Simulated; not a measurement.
Reactions of `NC#CCO`.

Calculated with an electronic-structure code (gas phase, PBE0-D4/def2-TZVP geometries, no zero-point term in ΔE). CCSD(T)/CBS adds triple-zeta CCSD(T) − MP2 to the extrapolated MP2 energy (def2 sets, frozen cores). This one scheme is used for every species. DFT in def2-TZVPP. B3LYP here is the variant with VWN-RPA as its local correlation; programs differ in this. For Se outer-core shells are correlated without core-valence functions, which leaves a few kJ/mol of doubt a bond. Scalar relativity is left out up to krypton. Each species was taken in one conformer, which may not be the lowest.

```tsv
reaction	B3LYP-D4 (kJ/mol)	MP2/CBS(def2) (kJ/mol)	RPA@PBE/def2-TZVPP (kJ/mol)	r2SCAN-D4 (kJ/mol)
`NC#CCO` + H₂ → `C#CCO` + NH₃	-66	-78	-81	-63
`NC#CCO` + `N[SiH2]F` → `OCN[SiH2]F` + `C#CN`	22	24	16	25
`NC#CCO` + CH₃NH₂ → `CNCO` + `C#CN`	16	15	9	16
`NC#CCO` → `CC(=N)C=O`	-131	-117	-153	-135
`NC#CCO` → `CC1=C(O)N1`	125	124	113	111
`NC#CCO` → `C=C1NCO1`	-30	-20	-47	-45
`NC#CCO` + H₂Se → `NC#C[SeH]` + CH₃OH	16	14	14	17
```

Q: Give the CCSD(T)/CBS values in the same order. (Best estimate.)

A: The calculation gave: -82, 20, 12, -130, 123, -30, 18 kJ/mol.

Largest T1 diagnostic: 0.014, for `CC(=N)C=O`.

Wall-clock times of runs on species here (2 to 11 atoms): PBE0-D4/def2-TZVPP single point (15 runs), 0.05 to 4.4 s each; PBE0-D4/def2-TZVP vibrational analysis (15 runs), 0.15 s to 4.8 min each. They ran on 2 to 4 threads of various AMD EPYC, Arm Neoverse and Intel Xeon processors (where recorded). Some hosts were shared with other jobs. The program was a development build.
